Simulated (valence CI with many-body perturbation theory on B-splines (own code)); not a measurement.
# Hyperfine factors and g values of Bk82+

Computed by valence CI with perturbative core correlation (CI+MBPT): five valence electrons over a frozen Dirac-Fock core [Ne], a basis of 11 s, 11 p, 10 d, 8 f, 5 g, 2 h functions for each j, with the one-electron correlation potential Σ1 (screened to all orders), the two-electron term Σ2, the three-electron term Σ3, Breit, model QED; selected single and double excitations, second order for the rest, scaled by the run's own slope (own B-spline code, finite nucleus).

The last digits are not significant, and no measured levels were compared; by estimate large intervals hold to a few tenths of a per cent, small ones and those within an open d or f shell to about a per cent. Among the levels kept, up to 3400 cm⁻¹ of a level comes from second order outside the variational space, and about a tenth of that is noise between levels of different J, which matters for small intervals.

A/g_I is the dipole constant over the nuclear g factor μ/I (μ in nuclear magnetons, uniformly magnetised nucleus), B/Q the quadrupole constant per barn. Both hold the static response of the core; the bare values leave it out. Large factors of s and p1/2 electrons are usually good to 5 to 10 %; those of open d and f shells near neutrality can be off by tens of per cent, and small factors of p3/2, d and f electrons come from cancelling terms and can be off by a factor of two or in sign, in half-filled shells by more. B is blank for J = 1/2, where it vanishes, and for nearly pure S terms. Energies count from the lowest level.

Levels are named by their leading jj configuration (3d3/2^4 stands for four electrons in 3d with j = 3/2), which in mixed levels can hold well under half, so a name can repeat and another be missing. Letters in brackets count levels of one name in rising energy.

| Level | E (eV) | g | A/g_I (MHz) | A/g_I bare | B/Q (MHz/b) | B/Q bare |
| --- | --- | --- | --- | --- | --- | --- |
| (3s^2 3p1/2^2 3p3/2) J=3/2 | 0.0 | 1.316 | 552000 | 548000 | 1190000 | 1170000 |
| (3s^2 3p1/2^2 3d3/2) J=3/2 | 326.7 | 0.771 | 299000 | 310000 | 215000 | 220000 |
| (3s^2 3p1/2^2 3d5/2) J=5/2 | 629.7 | 1.179 | 113000 | 119000 | 196000 | 200000 |
| (3s^2 3p1/2 3p3/2^2) J=3/2 | 1340.7 | 1.445 | -1140000 | -1120000 | 40400 | 39900 |
| (3s^2 3p1/2 3p3/2^2) J=5/2 | 1355.8 | 1.173 | 2250000 | 2220000 | -1570 | -1540 |
| (3s^2 3p1/2 3p3/2^2) J=1/2 | 1378.2 | 0.629 | 9040000 | 8900000 |  |  |
| (3s 3p1/2^2 3p3/2^2) J=5/2 | 1616.8 | 1.428 | 5040000 | 4970000 | 128000 | 127000 |
| (3s^2 3p1/2 3p3/2 3d3/2) J=3/2 [a] | 1648.1 | 1.097 | -2480000 | -2430000 | -132000 | -130000 |
| (3s 3p1/2^2 3p3/2^2) J=1/2 | 1658.3 | 1.655 | 1.95e+07 | 1.92e+07 |  |  |
| (3s^2 3p1/2 3p3/2 3d3/2) J=5/2 [a] | 1661.6 | 0.955 | 1680000 | 1660000 | -81500 | -77400 |
| (3s^2 3p1/2 3p3/2 3d3/2) J=1/2 [a] | 1668.3 | 0.503 | 4070000 | 4020000 |  |  |
| (3s^2 3p1/2 3p3/2 3d3/2) J=3/2 [b] | 1670.8 | 0.926 | 1550000 | 1540000 | -590000 | -585000 |
| (3s^2 3p1/2 3p3/2 3d3/2) J=7/2 | 1677.7 | 0.993 | 1660000 | 1640000 | 1380000 | 1370000 |
| (3s^2 3p1/2 3p3/2 3d3/2) J=5/2 [b] | 1724.1 | 1.128 | -93500 | -82700 | 1250000 | 1240000 |
| (3s^2 3p1/2 3p3/2 3d3/2) J=1/2 [b] | 1744.3 | 1.660 | 7330000 | 7200000 |  |  |
| (3s^2 3p1/2 3p3/2 3d3/2) J=3/2 [c] | 1750.2 | 1.189 | -1320000 | -1280000 | 52100 | 49400 |
| (3s 3p1/2^2 3p3/2 3d3/2) J=5/2 [a] | 1938.9 | 1.223 | 4140000 | 4080000 | 365000 | 360000 |
| (3s 3p1/2^2 3p3/2 3d3/2) J=3/2 [a] | 1941.3 | 1.195 | 1380000 | 1370000 | 53600 | 49500 |
| (3s^2 3p1/2 3p3/2 3d5/2) J=7/2 [a] | 1945.0 | 1.292 | -691000 | -673000 | 1290000 | 1280000 |
| (3s 3p1/2^2 3p3/2 3d3/2) J=1/2 [a] | 1945.8 | 2.241 | 1.24e+07 | 1.22e+07 |  |  |
| (3s 3p1/2^2 3p3/2 3d3/2) J=7/2 | 1955.1 | 1.196 | 3830000 | 3770000 | 1370000 | 1360000 |
| (3s^2 3p1/2 3p3/2 3d5/2) J=9/2 | 1961.9 | 1.163 | 1250000 | 1240000 | 1370000 | 1360000 |
| (3s^2 3p1/2 3p3/2 3d5/2) J=3/2 [a] | 1964.7 | 1.304 | -1610000 | -1580000 | -465000 | -460000 |
| (3s^2 3p1/2 3p3/2 3d5/2) J=5/2 [a] | 1969.6 | 1.091 | 1740000 | 1720000 | -852000 | -841000 |
| (3s 3p1/2^2 3p3/2 3d3/2) J=3/2 [b] | 1976.8 | 1.010 | 2550000 | 2520000 | -566000 | -560000 |
| (3s^2 3p1/2 3d3/2^2) J=5/2 | 1982.4 | 0.807 | -24200 | -10000 | 443000 | 441000 |
| (3s^2 3p1/2 3p3/2 3d5/2) J=5/2 [b] | 1991.7 | 1.284 | -741000 | -722000 | -38900 | -36400 |
| (3s 3p1/2^2 3p3/2 3d3/2) J=1/2 [b] | 1996.0 | 0.538 | 4620000 | 4550000 |  |  |
| (3s^2 3p1/2 3p3/2 3d5/2) J=7/2 [b] | 1997.1 | 1.124 | 1500000 | 1480000 | -105000 | -100000 |
| (3s^2 3p1/2 3p3/2 3d5/2) J=3/2 [b] | 2009.8 | 0.928 | 2840000 | 2800000 | 112000 | 112000 |
| (3s^2 3p1/2 3p3/2 3d5/2) J=1/2 | 2013.6 | 1.215 | -3010000 | -2950000 |  |  |
| (3s 3p1/2^2 3p3/2 3d3/2) J=5/2 [b] | 2019.5 | 0.850 | 120000 | 131000 | 462000 | 461000 |
| (3s^2 3p1/2 3d3/2^2) J=1/2 | 2076.4 | 0.627 | 8790000 | 8660000 |  |  |
| (3s^2 3p1/2 3d3/2^2) J=3/2 | 2084.2 | 0.803 | -1410000 | -1370000 | -107000 | -105000 |
| (3s 3p1/2^2 3p3/2 3d5/2) J=9/2 | 2220.3 | 1.316 | 2960000 | 2920000 | 1370000 | 1360000 |
| (3s 3p1/2^2 3p3/2 3d5/2) J=5/2 | 2245.9 | 1.346 | 4560000 | 4490000 | -657000 | -649000 |
| (3s 3p1/2^2 3p3/2 3d5/2) J=7/2 [a] | 2255.3 | 1.261 | 1920000 | 1890000 | 565000 | 563000 |
| (3s 3p1/2^2 3p3/2 3d5/2) J=3/2 [a] | 2261.5 | 1.104 | -2990000 | -2920000 | -656000 | -650000 |
| (3s 3p1/2^2 3p3/2 3d5/2) J=7/2 [b] | 2274.4 | 1.159 | -527000 | -507000 | 558000 | 557000 |
| (3s 3p1/2^2 3d3/2^2) J=3/2 | 2276.6 | 0.494 | -4520000 | -4420000 | 4200 | 4500 |

Cost: the run behind this took 3.5 min (wall time) on one thread of Intel Xeon Platinum 8259CL (Skylake/Cascade Lake). The host was shared, so the time is rough.
